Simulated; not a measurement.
`C[SiH](O)O[SiH3]` + H₂ → `C[SiH2]O[SiH3]` + H₂O at 700 K and 1 bar (hydrogenolysis of the Si–O bond).

Computed with an electronic-structure code on PBE0-D4/def2-TZVP structures; ΔE is electronic, products minus reactants. CCSD(T)/CBS is the MP2 limit (def2-TZVPP, def2-QZVPP) plus CCSD(T) − MP2 in def2-TZVPP, frozen cores. This one scheme is used for every species. Each species was taken in one conformer, which may not be the lowest.

| species | CCSD(T)/CBS energy (Eh) | H − E (kJ/mol) | S (J/(mol·K)) |
| --- | --- | --- | --- |
| `C[SiH](O)O[SiH3]` | -771.52933 | 333.7 | 540.2 |
| H₂ | -1.17544 | 46.8 | 155.3 |
| `C[SiH2]O[SiH3]` | -696.28988 | 305.1 | 501.1 |
| H₂O | -76.37941 | 80.5 | 218.4 |

H − E and S are ideal-gas, rigid-rotor, harmonic terms from PBE0-D4/def2-TZVP, for one conformer and one mirror image of each species. For small species the MP2-based limit differs from directly extrapolated CCSD(T) by up to some mEh (0.8 for H₂); such offsets cancel only in part. 1 Eh = 2625.50 kJ/mol, R = 8.31446 J/(mol·K).

Question: By hand: ΔE, ΔH, ΔS and ΔG.

Answer: ΔE = (-696.28988) + (-76.37941) − (-771.52933) − (-1.17544) = 0.03548 Eh = 93.2 kJ/mol. Δ(H − E) = 305.1 + 80.5 − 333.7 − 46.8 = 5.1, so ΔH = 98.3 kJ/mol. ΔS = 501.1 + 218.4 − 540.2 − 155.3 = 24.0 J/(mol·K). ΔG = 98.3 − 700 × (24.0)/1000 = 81.5 kJ/mol.

Question: By hand: the equilibrium constant, and the temperature at which ΔG would vanish if ΔH and ΔS stayed fixed.

Answer: log₁₀ K = −ΔG/(RT ln 10) = -6.1. ΔG = 0 at ΔH/ΔS = 4096 K, far beyond where these terms or the molecules hold.

ΔH outweighs TΔS. A doubt of 5 kJ/mol in ΔE shifts log₁₀ K by 0.4 here. Other conformers and mirror images would add mixing entropy, several J/(mol·K) or more a flexible species. Modes under 60 cm⁻¹, often nearly free rotors, make the harmonic entropy too high. These are equilibria of isolated gas molecules and say nothing of rates. Largest T1 diagnostic: 0.011 (customary marks: 0.02 for closed shells, 0.045 for open ones).

Wall-clock times of runs on species here (2 to 13 atoms): CCSD(T)/def2-QZVPP single point (3 runs), 0.15 to 23 s each on 2 threads, plus one NVIDIA H100 GPU for one of the runs; CCSD(T)/def2-TZVPP single point (4 runs), 0.1 s to 4.8 min each on 2 to 4 threads, plus one NVIDIA H100 GPU for one of the runs; PBE0-D4/def2-TZVP relaxation (4 runs), 0.15 to 49 s each on 2 to 4 threads; PBE0-D4/def2-TZVP vibrational analysis (4 runs), 0.15 s to 6.1 min each on 2 to 4 threads. The processor was Arm Neoverse V1 (where recorded). Some hosts and some GPUs were shared, so the times are rough. The program was a development build.
